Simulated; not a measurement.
Species: Cu IV. Configuration: [Ar] 3d8. All-electron calculation, scalar-relativistic Kohn-Sham, exchange-only B88, spin-polarised, spherical densities, point nucleus; open shells are filled with parallel spins first. Program: a radial shooting solver on a logarithmic mesh with Libxc functionals.

Radial electron density D(r) = 4 pi r^2 rho(r):

| r (bohr) | D(r) (e/bohr) | spin D(r) |
|---|---|---|
| 0.002562 | 1.347 | -0.0000428 |
| 0.002935 | 1.719 | -0.0000546 |
| 0.003336 | 2.157 | -0.0000685 |
| 0.003791 | 2.697 | -0.0000856 |
| 0.004343 | 3.408 | -0.000108 |
| 0.004936 | 4.228 | -0.000134 |
| 0.005656 | 5.291 | -0.000168 |
| 0.006428 | 6.497 | -0.000205 |
| 0.007364 | 8.027 | -0.000254 |
| 0.00837 | 9.726 | -0.000307 |
| 0.009513 | 11.69 | -0.000368 |
| 0.0109 | 14.08 | -0.000442 |
| 0.01239 | 16.59 | -0.000520 |
| 0.01419 | 19.50 | -0.000609 |
| 0.01613 | 22.40 | -0.000698 |
| 0.01833 | 25.35 | -0.000788 |
| 0.021 | 28.40 | -0.000880 |
| 0.02387 | 30.99 | -0.000957 |
| 0.02735 | 33.23 | -0.00102 |
| 0.03108 | 34.67 | -0.00106 |
| 0.03533 | 35.31 | -0.00107 |
| 0.04047 | 35.03 | -0.00102 |
| 0.046 | 33.93 | -0.000871 |
| 0.0527 | 32.13 | -0.000506 |
| 0.0599 | 30.26 | 0.000237 |
| 0.06862 | 28.65 | 0.00189 |
| 0.07799 | 28.04 | 0.00504 |
| 0.08864 | 28.69 | 0.0110 |
| 0.1016 | 30.84 | 0.0230 |
| 0.1154 | 33.87 | 0.0430 |
| 0.1322 | 37.31 | 0.0792 |
| 0.1503 | 39.66 | 0.134 |
| 0.1708 | 40.17 | 0.219 |
| 0.1957 | 38.09 | 0.350 |
| 0.2224 | 33.84 | 0.523 |
| 0.2548 | 27.95 | 0.763 |
| 0.2896 | 22.63 | 1.04 |
| 0.3318 | 18.77 | 1.38 |
| 0.3771 | 17.58 | 1.71 |
| 0.4286 | 18.52 | 2.01 |
| 0.4911 | 20.60 | 2.25 |
| 0.5582 | 22.09 | 2.36 |
| 0.6395 | 22.00 | 2.32 |
| 0.7268 | 20.04 | 2.14 |
| 0.826 | 16.68 | 1.86 |
| 0.9464 | 12.50 | 1.50 |
| 1.076 | 8.759 | 1.15 |
| 1.232 | 5.535 | 0.803 |
| 1.401 | 3.349 | 0.533 |
| 1.592 | 1.900 | 0.325 |
| 1.824 | 0.9670 | 0.174 |
| 2.073 | 0.4738 | 0.0855 |
| 2.375 | 0.2006 | 0.0348 |
| 2.699 | 0.07922 | 0.0127 |
| 3.092 | 0.02522 | 0.00354 |
| 3.514 | 0.007183 | 0.000840 |
| 3.994 | 0.001669 | 0.000149 |
| 4.576 | 0.0002733 | 0.0000153 |

D(r) has 3 maxima, at r = 0.0365, 0.165, 0.595 bohr, and minima at 0.0780, 0.377 bohr, inside which lie 2.09, 10.84 electrons.

Run time: the run behind this took 0.15 s of wall time on one thread of AMD EPYC 7R43. The host was shared with other jobs, which can slow a run.
